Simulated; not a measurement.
Species: Ra87+. Configuration: 1s1. Method: scalar-relativistic Kohn-Sham, PBEsol, spin-unpolarised, spherical densities, finite nucleus; Fermi nuclear charge, rms radius 5.7211 fm; without spin polarisation the odd electron is poorly described; computed with a radial shooting solver on a logarithmic mesh with Libxc functionals.

Normalised radial functions P(r) = r R(r), r in bohr:

```
   r/bohr * 1s (the largest magnitude, 7.32, reaches the edge; | marks zero)
0.0007122 |               *
0.0008225 |                 *
0.0009499 |                   *
 0.001106 |                     *
 0.001277 |                       *
 0.001487 |                          *
 0.001717 |                            *
 0.001999 |                               *
 0.002309 |                                  *
 0.002666 |                                     *
 0.003104 |                                        *
 0.003585 |                                           *
 0.004173 |                                              *
 0.004819 |                                                *
 0.005566 |                                                  *
 0.006479 |                                                    *
 0.007483 |                                                      *
 0.008711 |                                                      *
  0.01006 |                                                      *
  0.01162 |                                                    *
  0.01353 |                                                 *
  0.01562 |                                              *
  0.01819 |                                         *
    0.021 |                                    *
  0.02445 |                             *
  0.02824 |                       *
  0.03261 |                  *
  0.03796 |            *
  0.04384 |        *
  0.05104 |    *
  0.05895 |  *
```

1s: eigenvalue -118254 eV, 0 radial nodes, <r> = 0.0144 bohr, 90 % of the charge inside 0.0266 bohr.

Time and hardware: the calculation behind this took 0.01 s of wall time on one thread (processor not recorded).
